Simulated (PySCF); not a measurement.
Intended: C$_{3}$H$_{9}$BO$_{3}$, singlet, geometry from GFN2-xTB, CCSD/STO-3G (PySCF).

Here is a job for PySCF.
```python
from pyscf import gto, scf, cc

mol = gto.M(
    atom='''
B    -0.00227492   -0.00958623    0.00215028
O     0.84032955    0.90906200    0.55714382
C     0.78727063    2.26912165    0.18676269
H    -0.14876939    2.72141152    0.52248313
H     1.63093697    2.76393147    0.66838089
H     0,85704070    2.38012666   -0.89715821
O     0.07925083   -1.31832532    0.38407448
C     1.01318219   -1.73635226    1.35509872
H     0.76270884   -1.31788518    2.33262732
H     0.96568486   -2.82484417    1.39499728
H     2.02158757   -1.41486489    1.08753294
O    -0.91074400    0.38583612   -0.93020591
C    -1.80540290   -0.51232238   -1.55099325
H    -1.69823125   -1.51781701   -1.14459220
H    -2.82310458   -0.15245611   -1.38495399
H    -1.59746993   -0.52493561   -2.62337675
''',
    basis='sto-3g',
    verbose=4,
)

mf = scf.RHF(mol)
mf.kernel()

mycc = cc.CCSD(mf)
mycc.kernel()
print('E(CCSD) = %.10f' % mycc.e_tot)
```

What the program printed (banner, timings and long lists left out):

```
cycle = 9  E_corr(CCSD) = -0.614718131113595  dE = 0.000559926392  norm(t1,t2) = 0.00930607
cycle = 10  E_corr(CCSD) = -0.615152941139054  dE = -0.000434810025  norm(t1,t2) = 0.00487775
cycle = 11  E_corr(CCSD) = -0.615091769666666  dE = 6.11714724e-05  norm(t1,t2) = 0.00786811
cycle = 12  E_corr(CCSD) = -0.615040522754781  dE = 5.12469119e-05  norm(t1,t2) = 0.0181775
cycle = 13  E_corr(CCSD) = -0.615002349786919  dE = 3.81729679e-05  norm(t1,t2) = 0.016754
cycle = 14  E_corr(CCSD) = -0.61497222511762  dE = 3.01246693e-05  norm(t1,t2) = 0.0266485
cycle = 15  E_corr(CCSD) = -0.614958531320724  dE = 1.36937969e-05  norm(t1,t2) = 0.00901208
cycle = 16  E_corr(CCSD) = -0.61495141754797  dE = 7.11377275e-06  norm(t1,t2) = 0.0326189
cycle = 17  E_corr(CCSD) = -0.614944303864975  dE = 7.11368299e-06  norm(t1,t2) = 0.00365244
cycle = 18  E_corr(CCSD) = -0.614943046021352  dE = 1.25784362e-06  norm(t1,t2) = 0.0130925
cycle = 19  E_corr(CCSD) = -0.614940282286309  dE = 2.76373504e-06  norm(t1,t2) = 0.0141906
cycle = 20  E_corr(CCSD) = -0.614933664438765  dE = 6.61784754e-06  norm(t1,t2) = 0.0213869
cycle = 21  E_corr(CCSD) = -0.614933004957095  dE = 6.5948167e-07  norm(t1,t2) = 0.0187571
cycle = 22  E_corr(CCSD) = -0.614933594480711  dE = -5.89523616e-07  norm(t1,t2) = 0.0757072
cycle = 23  E_corr(CCSD) = -0.614907482859919  dE = 2.61116208e-05  norm(t1,t2) = 0.0398637
cycle = 24  E_corr(CCSD) = -0.614904844515535  dE = 2.63834438e-06  norm(t1,t2) = 0.273881
cycle = 25  E_corr(CCSD) = -0.614895549643263  dE = 9.29487227e-06  norm(t1,t2) = 0.291192
cycle = 26  E_corr(CCSD) = -0.61489574044879  dE = -1.90805527e-07  norm(t1,t2) = 0.202283
cycle = 27  E_corr(CCSD) = -0.614901365254751  dE = -5.62480596e-06  norm(t1,t2) = 0.204731
cycle = 28  E_corr(CCSD) = -0.614902027447199  dE = -6.62192448e-07  norm(t1,t2) = 1.37857
cycle = 29  E_corr(CCSD) = -0.614902051731366  dE = -2.42841669e-08  norm(t1,t2) = 1.00416
cycle = 30  E_corr(CCSD) = -0.614881746069173  dE = 2.03056622e-05  norm(t1,t2) = 2.69328
cycle = 31  E_corr(CCSD) = -0.614879772603416  dE = 1.97346576e-06  norm(t1,t2) = 3.77922
cycle = 32  E_corr(CCSD) = -0.614879136380006  dE = 6.3622341e-07  norm(t1,t2) = 1.86226
cycle = 33  E_corr(CCSD) = -0.614866927991668  dE = 1.22083883e-05  norm(t1,t2) = 2.56951
cycle = 34  E_corr(CCSD) = -0.614871003128846  dE = -4.07513718e-06  norm(t1,t2) = 22.9837
cycle = 35  E_corr(CCSD) = -0.614877941494279  dE = -6.93836543e-06  norm(t1,t2) = 15.4702
cycle = 36  E_corr(CCSD) = -0.614878518378716  dE = -5.76884437e-07  norm(t1,t2) = 78.6747
cycle = 37  E_corr(CCSD) = -0.614857724183409  dE = 2.07941953e-05  norm(t1,t2) = 89.9403
cycle = 38  E_corr(CCSD) = -0.61487368836151  dE = -1.59641781e-05  norm(t1,t2) = 24.1834
cycle = 39  E_corr(CCSD) = -0.614903065281517  dE = -2.937692e-05  norm(t1,t2) = 78.732
cycle = 40  E_corr(CCSD) = -0.614895286909504  dE = 7.77837201e-06  norm(t1,t2) = 322.18
cycle = 41  E_corr(CCSD) = -0.614872510206642  dE = 2.27767029e-05  norm(t1,t2) = 583.222
cycle = 42  E_corr(CCSD) = -0.614880384834557  dE = -7.87462792e-06  norm(t1,t2) = 1057.41
cycle = 43  E_corr(CCSD) = -0.61488815397461  dE = -7.76914005e-06  norm(t1,t2) = 870.613
cycle = 44  E_corr(CCSD) = -0.614865240692305  dE = 2.29132823e-05  norm(t1,t2) = 466.49
cycle = 45  E_corr(CCSD) = -0.614773981863813  dE = 9.12588285e-05  norm(t1,t2) = 2459.87
cycle = 46  E_corr(CCSD) = -0.614796155305208  dE = -2.21734414e-05  norm(t1,t2) = 22251.7
cycle = 47  E_corr(CCSD) = -0.614818001740168  dE = -2.1846435e-05  norm(t1,t2) = 41267.6
cycle = 48  E_corr(CCSD) = -0.614799613896209  dE = 1.8387844e-05  norm(t1,t2) = 44965.1
cycle = 49  E_corr(CCSD) = -0.614798249036369  dE = 1.36485984e-06  norm(t1,t2) = 23213.8
cycle = 50  E_corr(CCSD) = -0.614811042096277  dE = -1.27930599e-05  norm(t1,t2) = 24458.6
CCSD not converged
E(CCSD) = -363.2260398025472  E_corr = -0.6148110420962773
E(CCSD) = -363.2260398025
```

Question: Find the mistake and give the fix.

Answer: A coordinate of atom 6 has a decimal comma. The run doesn't converge: `CCSD not converged`. Mend: use a decimal point.
```diff
-H     0,85704070    2.38012666   -0.89715821
+H     0.85704070    2.38012666   -0.89715821
```
The mended run converges to -363.91100 Eh.
